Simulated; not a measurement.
Computed with an electronic-structure code on PBE0-D4/def2-TZVP structures; ΔE is electronic, products minus reactants. CBS: MP2 limit from def2 TZ/QZ plus the TZ coupled-cluster correction, frozen cores. No spin–orbit coupling; open shells (•) take unrestricted orbitals. Each species was taken in one conformer, which may not be the lowest.

Reaction (homolysis of the N–Si bond): `CN[SiH](N)N` → `C[NH]`• + `N[SiH]N`•

| species | CCSD(T)/CBS(def2) energy (Eh) |
| --- | --- |
| `CN[SiH](N)N` | -496.75197 |
| `C[NH]`• | -95.07984 |
| `N[SiH]N`• | -401.49655 |

(1) Work out ΔE.

Largest T1 diagnostic among the species: 0.014.

Answers

(1) ΔE = (-95.07984) + (-401.49655) − (-496.75197) = 0.17558 Eh = +110.2 kcal/mol.

In def2-TZVPP, CCSD(T) changes the Hartree–Fock value by +27.8 kcal/mol (the triples alone add +2.0 kcal/mol) and MP2 changes it by +34.5 kcal/mol; breaking electron pairs costs correlation energy, which Hartree–Fock lacks. From PBE to PBE0 (25 % exact exchange), in def2-TZVPP and without D4, ΔE moves by +2.0 kcal/mol. The D4 term adds +4.0 kcal/mol with B3LYP and +2.2 kcal/mol with PBE0; it sums over pairs of atoms, weighted by their polarisabilities, and B3LYP, whose exchange is more repulsive, gets the larger term.

B3LYP here is the variant with VWN-RPA as its local correlation; programs differ in this.

Wall-clock times of runs on species here (6 to 14 atoms): PBE0-D4/def2-TZVPP single point (3 runs), 1.1 to 3.5 s each; CCSD(T)/def2-TZVPP single point (3 runs), 14 s to 4.9 min each. They ran on 2 to 4 threads of Arm Neoverse V1 (where recorded). Some hosts were shared with other jobs. The program was a development build.
